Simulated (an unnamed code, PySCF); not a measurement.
Energy difference 2 R1 → P1, each structure at its B3LYP-D3(BJ)/def2-SVP stationary point, reached from a drawn start (curvature not checked).
R1: Cl3Ga (SMILES [Cl][Ga]([Cl])[Cl]), charge 0, multiplicity 1.
P1: Cl6Ga2 (SMILES [Cl][Ga-]1([Cl])[Cl+][Ga-]([Cl])([Cl])[Cl+]1), charge 0, multiplicity 1.

P less R. No zero-point or thermal terms; no spin–orbit coupling.

Frozen-core correlation throughout.

Run with the unnamed code (Gaussian orbitals); PySCF for the D3/D4 terms. No computed number here is a measurement.

The comparison value is -1.077 eV (CCSD(T)/def2-TZVPP). It is a level with limits of its own, not the exact answer.

Q: Order these levels by how close they come to the comparison value for the reaction energy, closest first: r2SCAN-D3(BJ)/def2-TZVPP, HF/def2-TZVPP, PBE-D4/def2-TZVPP, BLYP-D3(BJ)/def2-TZVPP, PBE/def2-TZVPP. Give each level's value less the comparison value.

A: PBE-D4/def2-TZVPP (-0.026 eV), r2SCAN-D3(BJ)/def2-TZVPP (-0.066 eV), BLYP-D3(BJ)/def2-TZVPP (0.081 eV), PBE/def2-TZVPP (0.210 eV), HF/def2-TZVPP (0.474 eV)

The unnamed code is a first-principles code.
